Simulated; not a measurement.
Reaction (substitution at a C–Al bond): `[CH3][AlH][NH][AlH2]` + `[SH][Au]` → `C[S][Au]` + `[AlH2][NH][AlH2]`

Computed with an electronic-structure code on PBE0-D4/def2-TZVP structures; ΔE is electronic, products minus reactants. CBS: MP2 limit from def2 TZ/QZ plus the TZ coupled-cluster correction, frozen cores. DFT in def2-TZVPP. Elements past krypton have def2 core potentials. For Au outer-core shells are correlated without core-valence functions, which leaves a few kJ/mol of doubt a bond. One conformer a species, not always the lowest.

`[CH3][AlH][NH][AlH2]`:

Cartesian coordinates in Å:
```
C 1.471 -0.327 1.161
Al -0.101 -1.173 0.384
N -1.168 -0.253 -0.723
Al -1.076 1.427 -1.310
H 1.419 -0.339 2.255
H 2.381 -0.875 0.892
H 1.597 0.710 0.842
H -0.503 -2.680 0.687
H -1.959 -0.781 -1.073
H 0.131 2.325 -0.813
H -2.192 1.965 -2.300
```

`[SH][Au]`:

Cartesian coordinates in Å:
```
S -0.569 0.297 -0.535
Au 0.772 -1.395 0.052
H -0.203 1.099 0.483
```

`C[S][Au]`:

Z-matrix (Å, degrees):
```
C
S 1 1.808
H 1 1.089 2 112.1
H 1 1.093 2 104.9 3 117.6
H 1 1.089 2 112.1 3 -124.8
Au 2 2.237 1 104.1 3 62.4
```

`[AlH2][NH][AlH2]`:

Cartesian coordinates in Å:
```
Al -0.151 1.284 -0.981
N -0.531 -0.252 -0.152
Al 0.420 -1.156 1.058
H 1.219 1.991 -0.627
H -1.189 1.869 -2.026
H -1.418 -0.671 -0.406
H -0.166 -2.510 1.639
H 1.817 -0.555 1.496
```

(1) Is it downhill or uphill in electronic energy at CCSD(T)/CBS, and by how much? (Best estimate.)

(2) What do these levels give: BLYP-D4, ωB97M-V, B2PLYP, PBE-QIDH, BLYP, HF/CBS(def2)? (Best estimate.)

Largest T1 diagnostic among the species: 0.025, so the coupled-cluster value is less sure than usual.

## Answers

(1) The calculation gave: Uphill: ΔE = +0.62 eV.

(2) Computed: BLYP-D4 0.54, ωB97M-V 0.69, B2PLYP 0.61, PBE-QIDH 0.63, BLYP 0.57, HF/CBS(def2) 0.66 eV.

From PBE to PBE0 (25 % exact exchange), in def2-TZVPP and without D4, ΔE moves by +0.05 eV. Leaving LDA and LC-ωPBE aside and taking each functional with its dispersion term where it has one, the values, not all of them listed here, spread over 0.16 eV, from revPBE-D4 to ωB97M-V.

Wall times of runs on species here (3 to 11 atoms): revPBE-D4/def2-TZVPP single point (4 runs), 1.2 to 3.4 s each; BLYP-D4/def2-TZVPP single point (4 runs), 1.6 to 3.5 s each; PBE-D4/def2-TZVPP single point (4 runs), 1.7 to 4.3 s each; B97M-V/def2-TZVPP single point (4 runs), 4.1 to 16 s each; PBE0-D4/def2-TZVP relaxation (4 runs), 9.5 to 70 s each; PBE0-D4/def2-TZVP vibrational analysis (4 runs), 16 s to 3.6 min each. They ran on 2 threads of Arm Neoverse V1 or Intel Xeon at 2.8 GHz (where recorded). Some hosts were shared with other jobs. The program was a development build.
